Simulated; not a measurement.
Polarisability of neutral fermium, [Rn] 5f12 7s2, at imaginary frequency. All-electron calculation, scalar-relativistic Kohn-Sham, LDA (Slater exchange, Perdew-Wang correlation), spin-polarised, spherical densities, finite nucleus; open shells are filled with parallel spins first (spin-orbit coupling, left out, can overturn this in heavy ions); Fermi nuclear charge, rms radius 5.89 fm (estimated from 0.836 A^(1/3) + 0.57 fm). Program: a radial shooting solver on a logarithmic mesh with Libxc functionals. Response by self-consistent Sternheimer equations with the Hartree and adiabatic LDA kernel, the relativistic mass of each level held fixed and spin-orbit coupling left out.

| w (hartree) | alpha1(iw) (bohr^3) |
|---|---|
| 0.00266 | 109.2 |
| 0.0143 | 108.3 |
| 0.0360 | 103.2 |
| 0.0697 | 89.94 |
| 0.118 | 68.77 |
| 0.186 | 46.66 |
| 0.280 | 29.66 |
| 0.413 | 18.67 |
| 0.605 | 12.00 |
| 0.892 | 7.829 |
| 1.35 | 4.989 |
| 2.12 | 2.932 |
| 3.59 | 1.478 |
| 6.94 | 0.5628 |
| 17.5 | 0.1243 |

Static values: alpha1 = 109.3 bohr^3 (16.19 angstrom^3; uncoupled 194.2). C6 = 1503, triple-dipole C9 = 115200 atomic units. One-pole (London) frequency 4 C6 / (3 alpha1^2) = 0.168 hartree, against 0.154 for minus the highest occupied eigenvalue. Recommended static value: 113 bohr^3 (Schwerdtfeger and Nagle, 2023 table).

Time and hardware: the run behind this took 2.4 s of wall time on one thread (processor not recorded).
